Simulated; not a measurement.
Polarisabilities and homonuclear dispersion coefficients (atomic units). Calculated with a radial shooting solver on a logarithmic mesh with Libxc functionals: scalar-relativistic Kohn-Sham, LDA (Slater exchange, Perdew-Wang correlation), spin-unpolarised, spherical densities, finite nucleus; Fermi nuclear charge, rms radius of each element as measured or else 0.836 A^(1/3) + 0.57 fm. Response by self-consistent Sternheimer equations with the Hartree and adiabatic LDA kernel, the relativistic mass of each level held fixed and spin-orbit coupling left out. For heavy and open-shell atoms this level of theory can miss by tens of per cent. "Uncoupled" leaves out the induced potential. Quadrupole and octupole values are given only where no p, d or f shell is open.

| species | configuration | alpha1 (bohr^3) | alpha1, uncoupled | C6 | recommended alpha1 |
|---|---|---|---|---|---|
| Br | [Ar] 3d10 4s2 4p5 | 22.28 | 33.76 | 180.4 | 21 +/- 1 |
| Co2+ | [Ar] 3d7 | 3.848 | 4.835 | 11.11 | - |
| Cl3+ | [Ne] 3s2 3p2 | 4.308 | 7.251 | 11.68 | - |
| Ac | [Rn] 6d1 7s2 | 185.6 | 381.5 | 3388 | 203 +/- 12 |
| Ta | [Xe] 4f14 5d3 6s2 | 77.96 | 165.3 | 973.4 | 74 +/- 20 |

Recommended values: Schwerdtfeger and Nagle, table of static dipole polarisabilities (2023 update), measured or computed.

Beside tabulated values, note that spin-unpolarised runs miss the spin-polarisation part of the exchange energy of open shells.

Timing: 5 timed runs behind this took 0.5 to 2.6 s of wall time each (median 0.85 s), on one thread (processor not recorded).
